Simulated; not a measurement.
Values are calculated unless marked as measured or tabulated.
Ba3+, 53 electrons, occupied as [Kr] 4d10 5s2 5p5. Code: a radial shooting solver on a logarithmic mesh with Libxc functionals. Model: scalar-relativistic Kohn-Sham, PBE, spin-polarised, spherical densities, point nucleus; open shells are filled with parallel spins first (spin-orbit coupling, left out, can overturn this in heavy ions).

Local quantities along the radius. ELF = 1/(1 + alpha^2) is the electron localisation function; alpha = (tau - tau_W)/tau_unif compares the Pauli kinetic energy density with that of the uniform gas (summed over spins); 4 pi r^2 rho is in e/bohr. tau is taken from the large components.

| r (bohr) | ELF | alpha | 4 pi r^2 rho |
|---|---|---|---|
| 0.001572 | 0.999 | 0.02435 | 5.176 |
| 0.00208 | 0.999 | 0.02570 | 8.148 |
| 0.00273 | 0.999 | 0.02802 | 12.44 |
| 0.003612 | 0.999 | 0.03197 | 18.78 |
| 0.004779 | 0.999 | 0.03848 | 27.46 |
| 0.006323 | 0.998 | 0.04953 | 38.49 |
| 0.008367 | 0.995 | 0.06935 | 51.09 |
| 0.01107 | 0.989 | 0.1078 | 63.16 |
| 0.01465 | 0.965 | 0.1898 | 71.47 |
| 0.01923 | 0.879 | 0.3715 | 73.11 |
| 0.02544 | 0.619 | 0.7840 | 68.59 |
| 0.03366 | 0.352 | 1.357 | 64.19 |
| 0.04453 | 0.367 | 1.313 | 69.38 |
| 0.05892 | 0.612 | 0.7960 | 85.14 |
| 0.07796 | 0.749 | 0.5785 | 95.80 |
| 0.1032 | 0.617 | 0.7877 | 86.02 |
| 0.1354 | 0.344 | 1.381 | 70.57 |
| 0.1792 | 0.470 | 1.062 | 74.53 |
| 0.237 | 0.741 | 0.5908 | 81.20 |
| 0.3136 | 0.653 | 0.7295 | 57.10 |
| 0.415 | 0.203 | 1.981 | 30.25 |
| 0.5491 | 0.542 | 0.9193 | 31.18 |
| 0.7265 | 0.764 | 0.5565 | 30.38 |
| 0.9536 | 0.494 | 1.012 | 16.94 |
| 1.262 | 0.284 | 1.586 | 8.504 |
| 1.669 | 0.686 | 0.6768 | 6.000 |
| 2.209 | 0.788 | 0.5188 | 2.995 |
| 2.923 | 0.467 | 1.068 | 0.7201 |
| 3.867 | 0.051 | 4.297 | 0.07222 |
| 5.117 | 0.001 | 36.18 | 0.002332 |

On this mesh the ELF has minima near r = 0.039, 0.14, 0.41, 1.3 bohr, which separate the shells, and maxima near 0.078 (0.75), 0.27 (0.75), 0.73 (0.76), 1.9 (0.79).

Timing: the calculation behind this needed 0.26 s of wall time on one thread (processor not recorded).
